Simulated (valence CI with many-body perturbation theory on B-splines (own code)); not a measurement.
## Level structure of Fr56+

Computed by valence CI with perturbative core correlation (CI+MBPT): three valence electrons over a frozen Dirac-Fock core [Ar] 3d10, radial functions for each j: 11 s, 11 p, 9 d, 7 f, 5 g, 2 h, 1 i, with the one-electron correlation potential Σ1 (screened to all orders), the two-electron term Σ2, the three-electron term Σ3, Breit, model QED; selected single and double excitations, second order for the rest (own B-spline code, finite nucleus).

No measured spectrum was set against this ion. As an estimate, large intervals hold to a few tenths of a per cent, small ones and those within an open d or f shell to about a per cent.

Levels 46 to 72 of 72, with energies above the lowest level, (4s^2 4p1/2) J=1/2. "Leading %" is the weight of the configuration and term that name the level; weights of strongly mixed levels are sums over their largest components and can fall short. In the jj column 3d3/2^4 stands for four electrons in 3d with j = 3/2. Lifetimes count E1, E2, E3, M1 and M2 decay at the calculated energies, and are blank where another channel may lead or the interval is too uncertain; long ones can be off by a factor of two.

| No. | Configuration | Term | J | E (Ry) | Leading % | Lifetime | Leading jj |
| --- | --- | --- | --- | --- | --- | --- | --- |
| 46 | 4s.4p.4d | 2D° | 3/2 | 62.362 | 42 | 934 fs | 4s 4p3/2 4d5/2 (90 %) |
| 47 | 4s.4p.4f | 2D | 5/2 | 62.481 | 40 | 2.17 ps | 4s 4p1/2 4f7/2 (94 %) |
| 48 | 4s.4p.4d | 2F° | 7/2 | 63.077 | 65 | 357 fs | 4s 4p3/2 4d5/2 (98 %) |
| 49 | 4s.4p.4d | 2P° | 1/2 | 63.446 | 85 | 933 fs | 4s 4p3/2 4d5/2 (96 %) |
| 50 | 4s.4p.4d | 2P° | 3/2 | 63.805 | 75 | 336 fs | 4s 4p3/2 4d5/2 (98 %) |
| 51 | 4s.4p.4d | 2D° | 5/2 | 64.112 | 61 | 294 fs | 4s 4p3/2 4d5/2 (96 %) |
| 52 | 4p2.4d | 2F | 5/2 | 67.698 | 51 | 711 fs | 4p1/2 4p3/2 4d3/2 (96 %) |
| 53 | 4p2.4d | 4F | 3/2 | 67.901 | 41 | 511 fs | 4p1/2 4p3/2 4d3/2 (99 %) |
| 54 | 4p2.4d | 4D | 1/2 | 67.932 | 81 | 525 fs | 4p1/2 4p3/2 4d3/2 (99 %) |
| 55 | 4p2.4d | 2G | 7/2 | 68.379 | 50 | 522 fs | 4p1/2 4p3/2 4d3/2 (94 %) |
| 56 | 4p2.4d | 2D | 3/2 | 69.449 | 41 | 195 fs | 4p1/2 4p3/2 4d3/2 (96 %) |
| 57 | 4p2.4d | 2D | 5/2 | 69.606 | 34 | 202 fs | 4p1/2 4p3/2 4d3/2 (90 %) |
| 58 | 4p2.4d | 2P | 1/2 | 69.630 | 36 | 215 fs | 4p1/2 4p3/2 4d3/2 (95 %) |
| 59 | 4p2.4f | 2F° | 5/2 | 71.388 | 40 | 1.41 ps | 4p1/2^2 4f5/2 (99 %) |
| 60 | 4p2.4d | 4D | 7/2 | 71.426 | 48 | 552 fs | 4p1/2 4p3/2 4d5/2 (99 %) |
| 61 | 4p2.4d | 2G | 9/2 | 71.734 | 62 | 867 fs | 4p1/2 4p3/2 4d5/2 (95 %) |
| 62 | 4p2.4d | 2P | 3/2 | 72.007 | 49 | 505 fs | 4p1/2 4p3/2 4d5/2 (97 %) |
| 63 | 4p3 | 2P° | 3/2 | 72.092 | 50 | 178 fs | 4p3/2^3 (97 %) |
| 64 | 4p2.4d | 2D | 5/2 | 72.128 | 39 | 554 fs | 4p1/2 4p3/2 4d5/2 (94 %) |
| 65 | 4p2.4f | 2F° | 7/2 | 72.603 | 36 | 2.18 ps | 4p1/2^2 4f7/2 (99 %) |
| 66 | 4p2.4d | 2F | 7/2 | 73.028 | 59 | 476 fs | 4p1/2 4p3/2 4d5/2 (91 %) |
| 67 | 4p2.4d | 4P | 5/2 | 73.070 | 38 | 358 fs | 4p1/2 4p3/2 4d5/2 (93 %) |
| 68 | 4s.4d2 | 4F | 3/2 | 73.300 | 31 | 311 fs | 4p1/2 4p3/2 4d5/2 (59 %) |
| 69 | 4p2.4d | 2P | 1/2 | 73.390 | 55 | 531 fs | 4p1/2 4p3/2 4d5/2 (95 %) |
| 70 | 4s.4d2 | 4F | 3/2 | 73.432 | 46 | 208 fs | 4s 4d3/2^2 (59 %) |
| 71 | 4s.4d2 | 4F | 5/2 | 73.937 | 48 | 154 fs | 4s 4d3/2^2 (89 %) |
| 72 | 4s.4d2 | 4P | 1/2 | 74.533 | 59 | 162 fs | 4s 4d3/2^2 (92 %) |

Where two levels of one J and parity lie close, their mixing, g and order are uncertain.

Timing: the calculation behind this took 3.6 min of wall time on one thread of Intel Xeon Platinum 8259CL (Skylake/Cascade Lake). The host was shared with other jobs.
